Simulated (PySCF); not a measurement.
Mapped SMILES: `[F:1][C:2]1=[C:3]([F:4])[CH2:5][CH2:6][CH:7]=[CH:8]1`. Hydrogens are named by the atom that carries them.

GIAO PBE0/pcSseg-1 shifts (PySCF 2.14.0 with density-fitted response routines, gas phase, non-relativistic, equivalent atoms averaged), each against references optimised in the same way as the molecule (CFCl3, TMS).

On the GFN2-xTB geometry: F4 -137.7, F1 -159.1, C3 153.3, C2 149.7, C7 130.5, C8 129.5, C5 28.5, C6 27.7, H(C8) 6.19, H(C7) 5.76, H(C5) 2.62, H(C6) 2.39 ppm.

Problem. What changes on the PBE0-D3(BJ)/def2-SVP geometry?

Solution. 
| atoms | δ (ppm) | change |
| --- | --- | --- |
| F4 | -135.1 | +2.6 |
| F1 | -155.0 | +4.1 |
| C3 | 150.3 | -3.0 |
| C2 | 147.5 | -2.2 |
| C7 | 129.9 | -0.6 |
| C8 | 130.4 | +0.9 |
| C5 | 27.1 | -1.4 |
| C6 | 26.8 | -0.9 |
| H(C8) | 6.06 | -0.13 |
| H(C7) | 5.66 | -0.10 |
| H(C5) | 2.39 | -0.23 |
| H(C6) | 2.23 | -0.16 |

Unscaled 19F shifts against computed CFCl3 carry errors that often reach 10 to 50 ppm.

Part of each change is the reference's own: σ(CFCl3, F) goes from 170.9 to 177.2 ppm, σ(TMS, C) goes from 186.9 to 184.4 ppm, σ(TMS, H) goes from 31.72 to 31.27 ppm.

Bonds between heavy atoms that differ most (equivalent bonds averaged): C3–F4 1.347 → 1.330 Å, F1–C2 1.349 → 1.333 Å, C7–C8 1.331 → 1.343 Å, C2–C3 1.334 → 1.342 Å, C8–C2 1.450 → 1.455 Å. Mean change of bonds to hydrogen: C–H +0.012 Å.

Time and hardware: of two timed runs behind this (PBE0/pcSseg-1 NMR shielding; inputs of 14 atoms), the shorter needed 35 s of wall time and the longer 36 s, on one thread of Arm Neoverse N1. The hosts were shared with other jobs, which can slow a run.
